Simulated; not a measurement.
Born–Oppenheimer molecular dynamics of C$_{2}$H$_{7}$BClN (12 atoms, charge 0, multiplicity 1). It starts from a relaxed structure.

Theory: RKS B3LYP-D4/STO-3G.

```json
{"ensemble": "NVT, Nosé–Hoover chain", "time step": "0.5 fs", "steps asked": "250", "set temperature": "100 K", "thermostat": "time constant 300 fs, chain length 1", "seed": "685214"}
```

First frame:

```xyz
12
Properties=species:S:1:pos:R:3
C -1.465 0.600 0.764
C -0.027 0.602 0.177
Cl 1.159 1.277 1.476
B 0.589 -0.829 -0.169
N 1.385 -0.983 -1.290
H -1.769 1.612 1.073
H -2.167 0.242 -0.008
H -1.528 -0.073 1.632
H 0.040 1.333 -0.652
H 0.389 -1.748 0.527
H 1.853 -1.876 -1.548
H 1.619 -0.212 -1.950
```

Q: What does the run give?

A: All steps were run.

```yaml
steps_done: 250
time_covered: 125 fs
mean_temperature_over_the_second_half: 51 K
spread_of_the_potential_energy_over_the_second_half: 1.2 meV per atom
mean_potential_energy_of_the_second_half_above_the_start: 5.5 meV per atom
```

The conserved energy stayed within 0.041 meV per atom of its start (net change 0.017 meV per atom), so the integration is sound. The mean temperature of the second half is 49 % below the set value. A run of 0.12 ps of so small a system gives no equilibrium averages. Limits of this set-up: minimal basis.

Q: What happens to the structure?

A: The same pairs are bonded in the first frame and the last. Pairs count as bonded within 1.25 times the sum of covalent radii (0.12 Å more for H–H). This is one draw of velocities; another would differ in detail.

Q: How do temperature and energy run in time?

A: 
```json
{"time (fs)": "0.0", "T (K)": "100", "potential energy less start (eV)": "0.000", "conserved less start (meV/atom)": "0.00"}
{"time (fs)": "10.0", "T (K)": "58", "potential energy less start (eV)": "0.054", "conserved less start (meV/atom)": "0.02"}
{"time (fs)": "20.0", "T (K)": "31", "potential energy less start (eV)": "0.090", "conserved less start (meV/atom)": "0.03"}
{"time (fs)": "30.0", "T (K)": "49", "potential energy less start (eV)": "0.067", "conserved less start (meV/atom)": "0.02"}
{"time (fs)": "40.0", "T (K)": "56", "potential energy less start (eV)": "0.058", "conserved less start (meV/atom)": "0.02"}
{"time (fs)": "50.0", "T (K)": "43", "potential energy less start (eV)": "0.075", "conserved less start (meV/atom)": "0.03"}
{"time (fs)": "60.0", "T (K)": "49", "potential energy less start (eV)": "0.068", "conserved less start (meV/atom)": "0.02"}
{"time (fs)": "70.0", "T (K)": "70", "potential energy less start (eV)": "0.041", "conserved less start (meV/atom)": "0.02"}
{"time (fs)": "80.0", "T (K)": "50", "potential energy less start (eV)": "0.067", "conserved less start (meV/atom)": "0.03"}
{"time (fs)": "90.0", "T (K)": "37", "potential energy less start (eV)": "0.085", "conserved less start (meV/atom)": "0.02"}
{"time (fs)": "100.0", "T (K)": "50", "potential energy less start (eV)": "0.069", "conserved less start (meV/atom)": "0.02"}
{"time (fs)": "110.0", "T (K)": "49", "potential energy less start (eV)": "0.070", "conserved less start (meV/atom)": "0.03"}
{"time (fs)": "120.0", "T (K)": "47", "potential energy less start (eV)": "0.074", "conserved less start (meV/atom)": "0.02"}
```

The run took 7.5 min on 1 CPU thread of a shared host.
